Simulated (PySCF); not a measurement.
C2H6Mg, triplet, at a GFN2-xTB geometry (such geometries of metal compounds can be far from the true shape) (a higher spin typed on purpose: for a closed-shell molecule this is an excited state).

Input for PySCF:
```python
from pyscf import gto, scf, dft

mol = gto.M(
    atom='''
Mg    0.00649239    0.00659633    0.00925361
C     1.77650181    0.27541309   -1.45305501
H     2.44227962   -0.56672341   -1.29653556
H     2.24984063    1.22007834   -1.20720284
H     1.35338380    0.27970239   -2.45206587
C    -1.78374404   -0.28277125    1.44273267
H    -2.26749666   -1.20844971    1.14918074
H    -2.43315947    0.57598957    1.30953451
H    -1.37930330   -0.33560416    2.44797978
''',
    basis='def2-svp',
    spin=2,
    verbose=4,
)

mf = dft.ROKS(mol)
mf.xc = 'r2scan'
mf.kernel()
```

### Question
What Mulliken (on the basis functions themselves) charges in atom order does PySCF with R2SCAN/def2-SVP give?

### Answer
Mg1 0.06, C2 -0.31, H3 0.09, H4 0.09, H5 0.09, C6 -0.31, H7 0.09, H8 0.09, H9 0.09

### Question
Predict the total energy from R2SCAN/def2-SVP.

### Answer
-279.5323 Eh

These values belong to the state on which the SCF converged, which isn't shown to be the lowest.

### Question
Roughly what does it cost on one core?

### Answer
roughly 20 core-seconds.
